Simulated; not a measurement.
Program: an electronic-structure code.

input.yaml

```yaml
crystal:
  periodic: [false, false, false]
  atoms:
    - { symbol: C, position_ang: [-0.921863, 1.500792, 0.002937] }
    - { symbol: Sn, position_ang: [0.989768, 0.476738, -0.230548] }
    - { symbol: C, position_ang: [0.687418, -1.808979, 0.524497] }
    - { symbol: O, position_ang: [-0.199639, -1.622143, -0.338595] }
    - { symbol: H, position_ang: [-1.632343, 1.141397, -0.753127] }
    - { symbol: H, position_ang: [-1.326655, 1.324517, 1.009189] }
    - { symbol: H, position_ang: [-0.763693, 2.581993, -0.129831] }
    - { symbol: H, position_ang: [1.134891, 0.383199, -1.971585] }
    - { symbol: H, position_ang: [1.640501, -2.326277, 0.279104] }
    - { symbol: H, position_ang: [0.474715, -1.702436, 1.610959] }
magnetization:
  spin_polarized: true
basis:
  gaussian: { orbitals: def2-SVP }
hamiltonian:
  xc: pbe0
neb:
  order_check: false
  images: 5
  f_tol: 0.05
  max_iterations: 8
  initial_path: linear
  final_atoms:
    - { symbol: H, position_ang: [1.68496948, -2.17702045, -0.21160614] }
    - { symbol: H, position_ang: [-0.57332305, -1.5246398, 1.30843752] }
    - { symbol: H, position_ang: [1.46445536, 0.56874656, -1.95921039] }
    - { symbol: H, position_ang: [-0.84092239, 2.50619993, -0.01394214] }
    - { symbol: H, position_ang: [-1.36035068, 1.07799641, 0.90770058] }
    - { symbol: H, position_ang: [-1.54088455, 1.10425676, -0.87939213] }
    - { symbol: O, position_ang: [0.16279337, -2.09392304, 1.04199633] }
    - { symbol: C, position_ang: [0.8749704, -1.49694281, 0.10327865] }
    - { symbol: Sn, position_ang: [1.11392225, 0.575454, -0.25656542] }
    - { symbol: C, position_ang: [-0.90253018, 1.40867345, -0.03769686] }
```

Run as:

```bash
$ dft run input.yaml --threads 2 --pin off --max-ram 3072MiB --backend cpu --events-out ev --progress --plain --runs-dir out
```

**Question.** What happens when this is run?

**Answer.** The input was rejected before any iteration.

```
Error: 8 input errors — fix all and re-run
  1. invalid value for `neb.final_atoms`: atom 0 is H but atom 0 of crystal.atoms is C — the final endpoint must list the same atoms in the same order
  2. invalid value for `neb.final_atoms`: atom 1 is H but atom 1 of crystal.atoms is Sn — the final endpoint must list the same atoms in the same order
  3. invalid value for `neb.final_atoms`: atom 2 is H but atom 2 of crystal.atoms is C — the final endpoint must list the same atoms in the same order
  4. invalid value for `neb.final_atoms`: atom 3 is H but atom 3 of crystal.atoms is O — the final endpoint must list the same atoms in the same order
  5. invalid value for `neb.final_atoms`: atom 6 is O but atom 6 of crystal.atoms is H — the final endpoint must list the same atoms in the same order
  6. invalid value for `neb.final_atoms`: atom 7 is C but atom 7 of crystal.atoms is H — the final endpoint must list the same atoms in the same order
  7. invalid value for `neb.final_atoms`: atom 8 is Sn but atom 8 of crystal.atoms is H — the final endpoint must list the same atoms in the same order
  8. invalid value for `neb.final_atoms`: atom 9 is C but atom 9 of crystal.atoms is H — the final endpoint must list the same atoms in the same order
```

Time and hardware: the PBE0/def2-SVP path search behind this (10 atoms in its input) lasted 0.03 s of wall time on 2 threads of AMD EPYC 7R13 (Zen 3). The host was shared, and the program was a development build.
